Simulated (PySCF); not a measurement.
Molecule: `InChI=1S/C3H8GeSi/c1-2-3-5-4/h5H2,1,4H3`.

Cartesian coordinates in Å; atom numbers follow the order of the lines, from 1:
```xyz
13

C     2.948    0.813   -0.245
C     1.701    0.160    0.083
C     0.665   -0.390    0.361
Si   -0.947   -1.190    0.759
Ge   -2.679    0.105   -0.132
H     3.481    1.078    0.668
H     2.754    1.720   -0.818
H     3.573    0.146   -0.838
H    -0.950   -2.538    0.178
H    -1.066   -1.287    2.219
H    -4.065   -0.424    0.111
H    -2.768    1.514    0.379
H    -2.653    0.292   -1.622
```

Frames of a GFN2-xTB Langevin trajectory at 200 K; GIAO PBE0/pcSseg-1 shieldings in PySCF 2.14, gas phase, non-relativistic; equivalent atoms averaged within each frame.

Shifts are taken against calculated references (same method and geometry level): 13C (σref 186.93) and 29Si (σref 349.16) and 1H (σref 31.72) vs TMS; 73Ge (σref 1330.96) against GeMe4. The references are static minima.

Question: How do the shifts (ppm) fluctuate along the trajectory?

Answer: 
```csv
time (fs),C2,C3,C1,Si4,Ge5,H9/H10,H11/H12/H13,H6/H7/H8
optimised geometry,117.2,77.6,6.3,-97.6,-374,4.49,3.16,2.10
250,119.6,75.4,6.5,-97.9,-353,4.66,4.28,1.91
425,118.0,78.8,-0.3,-96.9,-344,4.05,3.95,1.14
625,117.4,81.4,10.3,-90.5,-365,4.50,3.46,2.84
800,120.6,80.9,5.1,-99.4,-376,4.72,3.37,1.88
1000,117.6,80.2,5.3,-92.9,-361,4.96,3.42,1.67
mean of frames,118.6,79.3,5.4,-95.5,-360,4.58,3.70,1.89
standard deviation,1.4,2.4,3.8,3.7,12,0.34,0.40,0.61
```

5 frames give an uncertainty of the mean of about the standard deviation over 2.2 at best, since frames this close in time may not be independent; classical motion lacks zero-point vibration, and the reference would need the same averaging.

Cost: 6 timed runs behind this (PBE0/pcSseg-1 NMR shielding; inputs of 13 atoms) needed 24 to 25 s of wall time each (median 24 s), on one thread of Arm Neoverse N1 or Arm Neoverse V1. The hosts were shared, so the times are rough.
